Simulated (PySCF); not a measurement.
**Interval between two levels of At³⁺ by level of theory**

At³⁺ [Xe] 4f14 5d10 6s2 6p2 [3P2, M_J = 2] → At³⁺ [Xe] 4f14 5d10 6s1 6p3 [5S2, M_J = 2], as a difference of total energies. Calculation: PySCF 2.14, in x2c-TZVPall-2c (11s11p9d3f, 110 functions); the two-component X2C-1e Hamiltonian. Correlated levels: [Kr] 4d10 4f14 frozen; the 24 highest virtual spinors dropped. "Screened" scales the spin-orbit matrix elements by Boettger's factors to mimic the two-electron term; Breit and QED terms are absent.

| method | interval between two levels (cm⁻¹) |
| --- | --- |
| GHF (screened spin-orbit) | 71707 |
| GMP2 (screened spin-orbit) | 84317 |

The labels give the starting determinants; with spin-orbit coupling the two ends relaxed to ⟨J²⟩ = 6.01, ⟨L²⟩ = 4.24, ⟨S²⟩ = 1.24 and ⟨J²⟩ = 6.02, ⟨L²⟩ = 0.66, ⟨S²⟩ = 5.46.
